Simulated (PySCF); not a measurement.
Ga(H)2(Cl)(SH2) (ClGaH₄S), SMILES S.[Cl][GaH2] (of its parts, which are bonded in the computed structure), neutral, multiplicity 1.

Geometry: PBE-D3(BJ)/def2-SVP.

Level of theory: PBE-D3(BJ)/def2-SVP (PySCF).

Frequencies are harmonic and unscaled.

Q: Estimate the vibrational spectrum. (Estimate from the structure and the level; the computed values follow.)

A: 
| mode | ν (cm⁻¹) | IR (km/mol) | Raman (Å⁴/amu) | depolarisation | moving atoms (share of kinetic energy) |
|---|---|---|---|---|---|
| 1 | 78 | 21.0 | 1.7 | 0.58 | H 70 %, S 13 %, Cl 12 % |
| 2 | 109 | 10.1 | 1.8 | 0.74 | H 34 %, Cl 33 %, S 22 %, Ga 11 % |
| 3 | 165 | 17.4 | 0.7 | 0.19 | S 63 %, Ga 34 % |
| 4 | 314 | 9.9 | 5.4 | 0.39 | H 96 % |
| 5 | 353 | 40.1 | 9.7 | 0.20 | Cl 50 %, H 28 %, Ga 18 % |
| 6 | 410 | 44.4 | 13.9 | 0.75 | H 67 %, Cl 17 %, Ga 13 % |
| 7 | 488 | 21.7 | 14.4 | 0.75 | H 95 % |
| 8 | 506 | 5.6 | 18.3 | 0.74 | H 94 % |
| 9 | 635 | 183.1 | 8.9 | 0.57 | H 97 % |
| 10 | 713 | 135.9 | 13.8 | 0.64 | H 98 % |
| 11 | 1141 | 0.9 | 14.1 | 0.72 | H 97 % |
| 12 | 1926 | 83.4 | 249.9 | 0.10 | H 99 % |
| 13 | 1941 | 200.1 | 80.5 | 0.52 | H 98 % |
| 14 | 2570 | 22.2 | 91.6 | 0.07 | H 97 % |
| 15 | 2628 | 7.7 | 80.9 | 0.42 | H 97 % |
